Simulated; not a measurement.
Values are calculated unless marked as measured or tabulated.
The plutonium ion Pu4+, 90 electrons, occupied as [Rn] 5f4 (the NIST ground configuration).

Code: a radial shooting solver on a logarithmic mesh with Libxc functionals. Model: Dirac Kohn-Sham, PBEsol, spin-unpolarised, spherical densities, point nucleus; open shells are shared between the two j in proportion to 2j + 1.

Energy parts (hartree):
part                       energy
total                 -29682.0663
kinetic                36884.7844
electron-nucleus      -76972.4351
Hartree                10895.3236
exchange-correlation    -489.7392

Orbitals (lengths in bohr, moments of r in powers of bohr; <r^-3> diverges for s and p1/2; r(90%) holds 90 % of the orbital's charge):
orbital     occ.  eigenvalue (hartree)  r(90%)  <r^-3>   <1/r>
1s1/2          2             -4487.382  0.0245       -   128.0
2s1/2          2             -846.1758  0.0866       -   32.50
2p1/2          2             -816.3335  0.0749       -   32.36
2p3/2          4             -659.6796  0.0889   38200   23.36
3s1/2          2             -216.2363   0.210       -   11.78
3p1/2          2             -202.7183   0.202       -   11.67
3p3/2          4             -166.4167   0.229    9563   9.285
3d3/2          4             -145.2800   0.204    1706   9.190
3d5/2          6             -138.0085   0.211    1296   8.721
4s1/2          2             -56.93470   0.443       -   5.051
4p1/2          2             -50.81711   0.445       -   4.935
4p3/2          4             -41.24457   0.497    2553   4.115
4d3/2          4             -31.58518   0.503   429.5   3.938
4d5/2          6             -29.83813   0.519   317.3   3.773
4f5/2          6             -17.12732   0.523   79.40   3.515
4f7/2          8             -16.66337   0.530   74.10   3.453
5s1/2          2             -13.96299   0.902       -   2.259
5p1/2          2             -11.54850   0.943       -   2.145
5p3/2          4              -9.21102    1.06   621.4   1.839
5d3/2          4              -5.68420    1.20   87.61   1.621
5d5/2          6              -5.33418    1.24   63.80   1.559
6s1/2          2              -3.28249    1.95       -  0.9704
6p1/2          2              -2.55107    2.16       -  0.8715
6p3/2          4              -2.12918    2.44   109.6  0.7522
5f5/2    1.71429              -1.60058    1.90   8.192   1.077
5f7/2    2.28571              -1.55498    1.95   7.500   1.054
6d3/2          0              -1.25474    3.22   10.81  0.5716
6d5/2          0              -1.21178    3.32   7.876  0.5522
7s1/2          0              -1.14769    4.12       -  0.4376

The highest occupied level is 5f7/2 at -42.313 eV. For comparison, the ionisation energy in NIST's Atomic Spectra Database is 49 eV (theoretical). In exact Kohn-Sham theory the highest level is minus the ionisation energy, but local and semilocal functionals leave it too shallow, through self-interaction and a potential that decays too fast; potentials with the right tail come closer. The density falls to 0.001 e/bohr^3 at r = 3.36 bohr. Summed over all electrons, <r^2> = 46.86 bohr^2, which gives a Langevin (diamagnetic) susceptibility term of -37.1 x 10^-6 cm^3/mol.

Beside tabulated values, note that spin-unpolarised runs miss the spin-polarisation part of the exchange energy of open shells.

Time and hardware: the calculation behind this took 0.22 s (wall time) on one thread (processor not recorded).
